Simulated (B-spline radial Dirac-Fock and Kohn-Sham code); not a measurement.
## Core-level shifts of lawrencium with charge state

The computed values come from a radial atomic solver: Dirac-Fock energy differences between relaxed states, corrected for Breit and QED terms. Each ion is free and in its tabulated ground configuration. The model has no electron correlation.

Reference: Lr³⁷⁺, [Kr] 4d10 4f14 5s2 5p4, with K 154239.2 eV, M2 8732.3 eV, M4 6428.2 eV, N1 3384.7 eV, N2 3172.4 eV, Kα1 (K-L3) 130608.0 eV, Kβ1 (K-M3) 147125.1 eV, Lα1 (L3-M5) 17503.7 eV. Shifts from it, in eV (a dash: the subshell is empty, belongs to an open shell averaged over j, or its hole state is left out as unreliable):

```
  ion           configuration       K      M2      M4      N1      N2     Kα1     Kβ1     Lα1
Lr³⁸⁺  [Kr] 4d10 4f14 5s2 5p3   +62.1   +54.2   +55.1   +51.0       –   +4.14   +7.75   +3.05
Lr³⁹⁺  [Kr] 4d10 4f14 5s2 5p2  +125.1  +110.4  +110.8  +102.4  +102.2   +8.40  +15.74   +6.18
Lr⁴⁰⁺  [Kr] 4d10 4f14 5s2 5p1  +188.7  +166.5  +167.1  +154.3  +154.0  +12.79  +23.94   +9.39
Lr⁴¹⁺      [Kr] 4d10 4f14 5s2  +253.1  +223.1  +223.9  +206.6  +206.2  +17.28  +32.37  +12.69
Lr⁴²⁺      [Kr] 4d10 4f14 5s1  +320.4  +283.6  +284.4       –  +262.0  +20.90  +39.85  +16.02
Lr⁴³⁺          [Kr] 4d10 4f14  +390.2  +344.6  +345.5  +316.0  +318.3  +26.41  +49.34  +19.44
Lr⁴⁴⁺          [Kr] 4d10 4f13  +481.3  +437.6  +438.1  +395.6  +398.0  +24.55  +48.54  +20.08
Lr⁴⁵⁺          [Kr] 4d10 4f12  +573.9  +532.1  +532.0  +476.0  +478.5  +22.63  +47.84  +20.83
Lr⁴⁶⁺          [Kr] 4d10 4f11  +668.0  +627.9  +627.3  +557.4  +560.0  +20.68  +47.27  +21.70
```

Over this range K (1s) moves by +668.0 eV and Kα1 by +20.7 eV: a line is a difference of two levels that shift in the same direction.
